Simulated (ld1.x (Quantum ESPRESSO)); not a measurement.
# Te: PAW pseudisation with LDA (PZ), scalar-relativistic reference atom.

ld1.x (Quantum ESPRESSO) 7.5 was run on this input:

```
&input
   title='Te', zed=52., rel=1, dft='PZ', iswitch=3,
   config='[Kr] 4d10 5s2 5p3 5d-2',
   nld=3, rlderiv=2.30, eminld=-4.0, emaxld=5.0, deld=0.02
 /
 &inputp
   pseudotype=3, lpaw=.true., tm=.true., lloc=2,
   nlcc=.true., new_core_ps=.true.,
   which_augfun='PSQ', rmatch_augfun=1.30,
   file_pseudopw='Te.UPF', file_wfcaegen='ae.wfc', file_wfcncgen='nc.wfc', file_beta='beta', file_chi='chi', file_wfcusgen='us.wfc'
 /
5
5S  1  0   2.00   0.00  1.25  1.45  0.0
5S  1  0   0.00  -0.80  1.25  1.45  0.0
5P  2  1   3.00   0.00  1.65  2.10  0.0
5P  2  1   0.00   1.45  1.65  2.10  0.0
5D  3  2  -2.00   0.35  1.80  1.80  0.0
 &test
   configts(1)='5s2 5p3'
 /
```

Command:

```bash
ld1.x < Te.in > Te.out
```

Output (shortened: banner, matrices, multipoles, cross overlaps and the repeated all-electron block are left out):

```
[... start of the log left out ...]
     s(3S/3S) =  1.000000  <r> =   0.3226  <r2> =    0.1190  r(max) =   0.2934
     s(3P/3P) =  1.000000  <r> =   0.3206  <r2> =    0.1192  r(max) =   0.2861
     s(4S/4S) =  1.000000  <r> =   0.7646  <r2> =    0.6612  r(max) =   0.7038
     s(4P/4P) =  1.000000  <r> =   0.8212  <r2> =    0.7696  r(max) =   0.7399
     s(3D/3D) =  1.000000  <r> =   0.2970  <r2> =    0.1045  r(max) =   0.2372
     s(4D/4D) =  1.000000  <r> =   0.9716  <r2> =    1.1102  r(max) =   0.8076
     s(5S/5S) =  1.000000  <r> =   2.0243  <r2> =    4.6309  r(max) =   1.7749
     s(5P/5P) =  1.000000  <r> =   2.4727  <r2> =    6.9730  r(max) =   2.0881

     ------------------------ End of All-electron run ------------------------

     --------------------- Generating PAW atomic setup --------------------

      Generating local pot.: lloc=2, matching radius rcloc =   1.8000

      Computing core charge for nlcc:

       r > 1.51 : true rho core
      Core charge pseudized with two Bessel functions
      Integrated core pseudo-charge :  15.70
      Wfc-us  5S rcutus= 1.453  Estimated cut-off energy=    56.11 Ry
      Wfc-us  5S rcutus= 1.453  Estimated cut-off energy=    19.64 Ry
      Wfc-us  5P rcutus= 2.114  Estimated cut-off energy=    16.77 Ry
      Wfc-us  5P rcutus= 2.114  Estimated cut-off energy=    22.39 Ry

     Required augmentation: PSQ   radius:    1.300000

     Q pseudized with Bessel functions
     Expected ecutrho=     144.8768 due to l1=  1   l2=  1

 %%%%%%%%%%%%%%%%%%%%%%%%%%%%%%%%%%%%%%%%%%%%%%%%%%%%%%%%%%%%%%%%%%%%%%%%%%%%%%
     Error in routine new_paw_hamiltonian (1):
     negative rho
 %%%%%%%%%%%%%%%%%%%%%%%%%%%%%%%%%%%%%%%%%%%%%%%%%%%%%%%%%%%%%%%%%%%%%%%%%%%%%%

     stopping ...
```

The run stopped because the spherical valence density built from the smooth waves and the augmentation charge turned negative at some radius.

The run took about 0.73 s on one core of a shared server CPU.
